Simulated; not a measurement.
Reactions of C$_{4}$H$_{10}$S, SMILES `CCSCC`.

Isolated molecules relaxed with PBE0-D4/def2-TZVP; ΔE leaves out vibrations. CCSD(T)/CBS is the MP2 limit (def2-TZVPP, def2-QZVPP) plus CCSD(T) − MP2 in def2-TZVPP, frozen cores. This one scheme is used for every species. Functionals use def2-TZVPP. Elements past krypton have def2 core potentials. For As, Sn outer-core shells are correlated without core-valence functions, which leaves a few kJ/mol of doubt a bond. Scalar relativity is left out up to krypton. Each species was taken in one conformer, which may not be the lowest.

```csv
reaction,ωB97M-V (kcal/mol)
`CCSCC` + `[SiH3][AsH2]` → `CC[AsH][SiH3]` + `CCS`,-1.3
`CCSCC` + `O[Si](O)(O)S` → `CCS[Si](O)(O)O` + `CCS`,1.3
`CCSCC` + `CC` → `CCCSCC` + CH₄,-2.2
`CCSCC` + `OB(F)F` → `COB(F)F` + `CCSC`,12.9
`CCSCC` + `NC(O)O` → `COC(N)O` + `CCSC`,11.2
`CCSCC` + `C=C(O)O` → `CC=C(O)O` + `CCSC`,0.8
`CCSCC` + `CO[SiH2]S[SiH2]O` → `CO[SiH2]S[SiH2]OC` + `CCSC`,17.0
`CCSCC` + `[SnH4]` → `C[CH2][SnH3]` + `CCS`,-2.9
```

Q: Give the CCSD(T)/CBS values in the same order. (An estimate is asked.)

A: Computed: -1.9, 1.4, -2.4, 13.8, 12.1, 0.8, 17.8, -4.8 kcal/mol.

Largest T1 diagnostic: 0.013, for `[SnH4]`.

Wall-clock times of runs on species here: PBE0-D4/def2-TZVP vibrational analysis (15 runs), 1.7 s to 3.5 min each. They ran on 2 to 4 threads of various AMD EPYC, Arm Neoverse and Intel Xeon processors (where recorded). Some shared hosts; development build.
